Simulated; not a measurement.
`[SiH3]O[CH2][ZnH]` + `[SiH3]P` → `[SiH3]P[SiH3]` + `O[CH2][ZnH]` at 500 K and 1 bar (ligand exchange at the Si–O bond).

Program: an electronic-structure code. Geometries: PBE0-D4/def2-TZVP. ΔE: electronic, gas phase. CBS: MP2 limit from def2 TZ/QZ plus the TZ coupled-cluster correction, frozen cores. This one scheme is used for every species. Scalar relativity is left out up to krypton. Each species was taken in one conformer, which may not be the lowest.

| species | CCSD(T)/CBS energy (Eh) | H − E (kJ/mol) | S (J/(mol·K)) |
| --- | --- | --- | --- |
| `[SiH3]O[CH2][ZnH]` | -2184.28160 | 209.2 | 415.5 |
| `[SiH3]P` | -633.00997 | 141.7 | 322.6 |
| `[SiH3]P[SiH3]` | -923.30091 | 202.5 | 406.7 |
| `O[CH2][ZnH]` | -1893.96502 | 155.5 | 338.3 |

H − E and S are ideal-gas, rigid-rotor, harmonic terms from PBE0-D4/def2-TZVP, for one conformer and one mirror image of each species. 1 Eh = 2625.50 kJ/mol, R = 8.31446 J/(mol·K).

Q: By hand: ΔE, ΔH, ΔS and ΔG.

A: ΔE = (-923.30091) + (-1893.96502) − (-2184.28160) − (-633.00997) = 0.02564 Eh = 67.3 kJ/mol. Δ(H − E) = 202.5 + 155.5 − 209.2 − 141.7 = 7.1, so ΔH = 74.4 kJ/mol. ΔS = 406.7 + 338.3 − 415.5 − 322.6 = 6.9 J/(mol·K). ΔG = 74.4 − 500 × (6.9)/1000 = 71.0 kJ/mol.

Q: By hand: the equilibrium constant, and the temperature at which ΔG would vanish if ΔH and ΔS stayed fixed.

A: log₁₀ K = −ΔG/(RT ln 10) = -7.4. ΔG = 0 at ΔH/ΔS = 10783 K, far beyond where these terms or the molecules hold.

The number of gas molecules stays the same, so ΔS is small and ΔH decides. A doubt of 5 kJ/mol in ΔE shifts log₁₀ K by 0.5 here. Other conformers and mirror images would add mixing entropy, several J/(mol·K) or more a flexible species. Modes under 60 cm⁻¹, often nearly free rotors, make the harmonic entropy too high. These are equilibria of isolated gas molecules and say nothing of rates. Largest T1 diagnostic: 0.014 (customary marks: 0.02 for closed shells, 0.045 for open ones).

Wall-clock times of runs on species here (7 to 10 atoms): PBE0-D4/def2-TZVP relaxation (4 runs), 15 to 39 s each; PBE0-D4/def2-TZVP vibrational analysis (4 runs), 85 s to 3 min each. They ran on 2 to 4 threads of Arm Neoverse V1 or Arm Neoverse V2 (where recorded). Some hosts were shared with other jobs. The program was a development build.
